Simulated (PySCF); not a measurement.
Ranking problems on computed properties.

All species are isolated and taken at one optimised geometry, non-relativistic unless stated; the electronic structure was computed with PySCF and density fitting.

The conformers computed, where there is a choice (atom-mapped SMILES and torsion angles):
- `[CH3:1][C:2]1=[C:3]([CH3:4])[P:5]1[NH2:6]`: H–N6–P5–C3 -102°, H–N6–P5–C3 139°
- `[CH2:1]=[C:2]([CH3:3])[SiH2:4][N:5]([SiH3:6])[SiH2:7][O:8][CH3:9]`: C1–C2–Si4–N5 112°, C2–Si4–N5–Si6 -10°, Si4–N5–Si7–O8 7°, N5–Si7–O8–C9 180°
- `[CH:1]#[C:2][CH2:3][C:4](=[O:5])[Cl:6]`: C2–C3–C4–O5 119°
- `[O:1]=[P:2]([OH:3])([OH:4])[c:5]1[cH:6][cH:7][cH:8][s:9]1`: O1–P2–C5–C6 2°, H–O3–P2–O1 -166°, H–O4–P2–O1 -19°
- `[CH3:1][O:2][SiH2:3]/[CH:4]=[CH:5]/[CH:6]=[C:7](\[CH3:8])[F:9]`: C1–O2–Si3–C4 180°, O2–Si3–C4–C5 0°, C4–C5–C6–C7 180°
- `[CH3:1]/[C:2]([F:3])=[P:4]\[c:5]1[cH:6][cH:7][cH:8][n:9][cH:10]1`: C2–P4–C5–C6 121°
- `[CH2:1]=[C:2]([S:3][CH3:4])[C:5]([CH3:6])=[O:7]`: C1–C2–S3–C4 4°, C1–C2–C5–C6 166°
- `[CH3:1][CH2:2][C:3]1=[C:4]([F:5])[Si@H:6]([O:7][CH3:8])[CH2:9]1`: C1–C2–C3–C4 107°, C4–Si6–O7–C8 93°
- `[SiH3:1][CH2:2][C:3]1=[C:4]([CH2:5][SiH3:6])[SiH2:7][CH2:8]1`: Si1–C2–C3–C4 -101°, C3–C4–C5–Si6 103°
- `[CH3:1][C:2](=[O:3])[C:4]([SiH3:5])([SiH3:6])[Si@H:7]([CH3:8])[NH2:9]`: C1–C2–C4–Si5 -64°, C2–C4–Si7–C8 -178°, H–N9–Si7–C4 164°, H–N9–Si7–C4 -63°

Problem. Rank by smallest rotational constant, highest first (GFN2-xTB).
A. `CO[SiH2]/C=C/C=C(\C)F`
B. `CC1=C(C)P1N`
C. `c1(P(O)(O)=O)cccs1`
D. `C#CCC(=O)Cl`
E. `C=C(SC)C(C)=O`
F. `C=C(C)[SiH2]N([SiH3])[SiH2]OC`
G. `C/C(F)=P\c1cccnc1`

Solution. B (1.733 GHz), D (1.659 GHz), E (1.139 GHz), C (0.761 GHz), G (0.608 GHz), F (0.477 GHz), A (0.416 GHz).

Problem. By how much do the two ends of that ranking differ?

Solution. By 1.317 GHz, between `CC1=C(C)P1N` and `CO[SiH2]/C=C/C=C(\C)F`.

Problem. Rank by HOMO energy, highest first (PBE0/pcSseg-1 at GFN2-xTB geometries).
A. `C=C(C)[SiH2]N([SiH3])[SiH2]OC`
B. `C1C(CC)=C(F)[Si@@H]1OC`
C. `C=C(SC)C(C)=O`
D. `C/C(F)=P\C1=CC=CN=C1`
E. `OP(=O)(c1sccc1)O`

Solution. C (-6.57 eV), B (-6.90 eV), D (-7.00 eV), A (-7.28 eV), E (-7.51 eV).

Problem. By how much do the two ends of that ranking differ?

Solution. By 0.94 eV, between `C=C(SC)C(C)=O` and `O=P(O)(O)c1cccs1`.

Problem. Rank by HOMO–LUMO gap, lowest first (PBE0/pcSseg-1 at GFN2-xTB geometries).
A. `[SiH3]CC1=C(C[SiH3])[SiH2]C1`
B. `CCC1=C(F)[Si@H](OC)C1`
C. `CO[SiH2]/C=C/C=C(\C)F`
D. `c1c(/P=C(\C)F)cncc1`
E. `O=P(O)(O)C1=CC=CS1`
F. `CC(=O)C([SiH3])([SiH3])[Si@H](C)N`
G. `C=C(SC)C(C)=O`

Solution. G (5.02 eV), D (5.30 eV), C (5.59 eV), E (6.24 eV), F (6.42 eV), A (6.64 eV), B (7.03 eV).

Problem. Rank by dipole moment, highest first (PBE0/pcSseg-1 at GFN2-xTB geometries).
A. `C=C(SC)C(C)=O`
B. `C=C(C)[SiH2]N([SiH3])[SiH2]OC`
C. `CCC1=C(F)[Si@H](OC)C1`
D. `O=P(O)(O)c1cccs1`

Solution. D (4.03 D), A (3.21 D), C (1.45 D), B (1.03 D).

Cost: 10 timed runs behind this (inputs of 9 to 24 atoms) took 14 s to 3 min of wall time each (median 86 s), on one thread of various Arm Neoverse and Intel Xeon processors (where recorded). Some hosts were shared, so the times are rough.
